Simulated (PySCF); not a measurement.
Intended: C$_{7}$H$_{4}$N (SMILES N#Cc1c[c]ccc1), doublet, at a GFN2-xTB geometry, PySCF with CCSD/STO-3G.

Here is a job for PySCF.
```python
from pyscf import gto, scf, cc

mol = gto.M(
    atom='''
N     3.126950    0.178478   -0.060502
C     1.982324    0.110144   -0.038489
C     0.574650    0.009769   -0.012146
C    -0.022601   -1.264704   -0.055920
C    -1.379787   -1.303486   -0.027935
C    -2.202342   -0.216840    0.038547
C    -1.600736    1.041603    0.081511
C    -0.223946    1.150509    0.056224
H     0.593193   -2.149387   -0.108866
H    -3.277150   -0.311440    0.057860
H    -2.216982    1.926998    0.134499
H     0.246913    2.122513    0.089274
''',
    basis='sto-3g',
    charge=0,
    spin=1,
    verbose=4,
)

mf = scf.UHF(mol)
mf.kernel()

mycc = cc.CCSD(mf, frozen=16)
mycc.kernel()
print('E(CCSD) = %.10f' % mycc.e_tot)
```

Output, abridged:

```
PySCF version 2.14.0

[INPUT] verbose = 4
[INPUT] num. atoms = 12
[INPUT] num. electrons = 53
[INPUT] charge = 0
[INPUT] spin (= nelec alpha-beta = 2S) = 1
[INPUT] symmetry False subgroup None
[INPUT] Mole.unit = angstrom
[INPUT] Symbol           X                Y                Z      unit          X                Y                Z       unit  Magmom
[...]
nuclear repulsion = 291.718510991503
number of shells = 28
number of NR pGTOs = 132
number of NR cGTOs = 44
basis = sto-3g
ecp = {}

******** <class 'pyscf.scf.uhf.UHF'> ********
method = UHF
initial guess = minao
damping factor = 0
level_shift factor = 0
DIIS = <class 'pyscf.scf.diis.CDIIS'>
diis_start_cycle = 1
diis_space = 8
diis_damp = 0
SCF conv_tol = 1e-09
SCF conv_tol_grad = None
SCF max_cycles = 50
direct_scf = True
direct_scf_tol = 1e-13
number electrons alpha = 27  beta = 26
Set gradient conv threshold to 3.16228e-05
init E= -320.395895579661

cycle= 1 E= -317.617233714464  delta_E= 2.78  |g|= 0.456  |ddm|=  3.7
cycle= 2 E= -317.701408517264  delta_E= -0.0842  |g|= 0.389  |ddm|= 0.89
cycle= 3 E= -317.780219465627  delta_E= -0.0788  |g|= 0.0632  |ddm|= 0.426
cycle= 4 E= -317.785729035789  delta_E= -0.00551  |g|= 0.0231  |ddm|= 0.155
cycle= 5 E= -317.786652775765  delta_E= -0.000924  |g|= 0.0176  |ddm|= 0.0427
cycle= 6 E= -317.787743479405  delta_E= -0.00109  |g|= 0.0177  |ddm|= 0.0508
cycle= 7 E= -317.787636867772  delta_E= 0.000107  |g|= 0.0176  |ddm|= 0.00483
cycle= 8 E= -317.784765207719  delta_E= 0.00287  |g|= 0.0111  |ddm|= 0.171
cycle= 9 E= -317.783901634848  delta_E= 0.000864  |g|= 0.0059  |ddm|= 0.127
cycle= 10 E= -317.783874409949  delta_E= 2.72e-05  |g|= 0.0036  |ddm|= 0.0515
cycle= 11 E= -317.783907164385  delta_E= -3.28e-05  |g|= 0.00311  |ddm|= 0.0162
cycle= 12 E= -317.783956012287  delta_E= -4.88e-05  |g|= 0.00279  |ddm|= 0.0147
cycle= 13 E= -317.784017621143  delta_E= -6.16e-05  |g|= 0.00249  |ddm|= 0.0191
cycle= 14 E= -317.784108911559  delta_E= -9.13e-05  |g|= 0.00206  |ddm|= 0.034
cycle= 15 E= -317.784164851338  delta_E= -5.59e-05  |g|= 0.00167  |ddm|= 0.0274
cycle= 16 E= -317.784212344343  delta_E= -4.75e-05  |g|= 0.0012  |ddm|= 0.0317
cycle= 17 E= -317.784233945372  delta_E= -2.16e-05  |g|= 0.000874  |ddm|= 0.0225
cycle= 18 E= -317.784240427155  delta_E= -6.48e-06  |g|= 0.000752  |ddm|= 0.00941
cycle= 19 E= -317.784244722931  delta_E= -4.3e-06  |g|= 0.000731  |ddm|= 0.00548
cycle= 20 E= -317.784245192404  delta_E= -4.69e-07  |g|= 0.000738  |ddm|= 0.000515
[...]
cycle= 39 E= -317.784240039204  delta_E= 6.55e-10  |g|= 9.13e-06  |ddm|= 0.000194
Extra cycle  E= -317.78424003937  delta_E= -1.66e-10  |g|= 6.73e-06  |ddm|= 1.93e-05
converged SCF energy = -317.78424003937  <S^2> = 0.83497998  2S+1 = 2.0832474

******** <class 'pyscf.cc.uccsd.UCCSD'> ********
CC2 = 0
CCSD nocc = (np.int64(11), np.int64(10)), nmo = (28, 28)
frozen orbitals 16
max_cycle = 50
direct = 0
conv_tol = 1e-07
conv_tol_normt = 1e-06
diis_space = 6
diis_start_cycle = 0
diis_start_energy_diff = 1e+09
Init t2, MP2 energy = -0.262284848517181
Init E_corr(UCCSD) = -0.262284848574341
cycle = 1  E_corr(UCCSD) = -0.282918744204694  dE = -0.0206338956  norm(t1,t2) = 0.101787
cycle = 2  E_corr(UCCSD) = -0.294812576187692  dE = -0.011893832  norm(t1,t2) = 0.0546224
cycle = 3  E_corr(UCCSD) = -0.307326935935653  dE = -0.0125143597  norm(t1,t2) = 0.0356056
cycle = 4  E_corr(UCCSD) = -0.309047487031636  dE = -0.0017205511  norm(t1,t2) = 0.0121584
cycle = 5  E_corr(UCCSD) = -0.309079422604228  dE = -3.19355726e-05  norm(t1,t2) = 0.00720597
cycle = 6  E_corr(UCCSD) = -0.309178538338856  dE = -9.91157346e-05  norm(t1,t2) = 0.0028511
cycle = 7  E_corr(UCCSD) = -0.309228275087521  dE = -4.97367487e-05  norm(t1,t2) = 0.00126695
cycle = 8  E_corr(UCCSD) = -0.309221117206238  dE = 7.15788128e-06  norm(t1,t2) = 0.000511478
cycle = 9  E_corr(UCCSD) = -0.309227992940246  dE = -6.87573401e-06  norm(t1,t2) = 0.000305535
cycle = 10  E_corr(UCCSD) = -0.309231965251038  dE = -3.97231079e-06  norm(t1,t2) = 0.000177327
cycle = 11  E_corr(UCCSD) = -0.309234586216473  dE = -2.62096544e-06  norm(t1,t2) = 0.000105357
cycle = 12  E_corr(UCCSD) = -0.30923329410347  dE = 1.292113e-06  norm(t1,t2) = 5.41196e-05
cycle = 13  E_corr(UCCSD) = -0.309230543162653  dE = 2.75094082e-06  norm(t1,t2) = 3.00118e-05
cycle = 14  E_corr(UCCSD) = -0.309228837603242  dE = 1.70555941e-06  norm(t1,t2) = 1.68416e-05
cycle = 15  E_corr(UCCSD) = -0.309228213681606  dE = 6.23921636e-07  norm(t1,t2) = 9.5017e-06
cycle = 16  E_corr(UCCSD) = -0.309228033010163  dE = 1.80671443e-07  norm(t1,t2) = 5.39868e-06
cycle = 17  E_corr(UCCSD) = -0.309228034966753  dE = -1.95658956e-09  norm(t1,t2) = 2.53726e-06
cycle = 18  E_corr(UCCSD) = -0.309228031480663  dE = 3.48608914e-09  norm(t1,t2) = 1.37902e-06
cycle = 19  E_corr(UCCSD) = -0.309228002288571  dE = 2.91920925e-08  norm(t1,t2) = 8.70138e-07
UCCSD converged
E(UCCSD) = -318.0934680416582  E_corr = -0.3092280022885709
E(CCSD) = -318.0934680417
```

**Question.** Diagnose this run.

**Answer.** `frozen` counts orbitals, not electrons: 16 is the number of core electrons, so valence orbitals were frozen along with the 1s cores. The run ends without an error, but with the wrong result: -318.09347 Eh against -318.32985 Eh for the correct input (148.3 kcal/mol). Both runs use the same UHF reference, which is not the lowest UHF solution (SCF cycle 6 passes through a lower energy). Mend: give the number of core orbitals, or none as in the mended run.
```diff
-mycc = cc.CCSD(mf, frozen=16)
+mycc = cc.CCSD(mf)
 mycc.kernel()
```
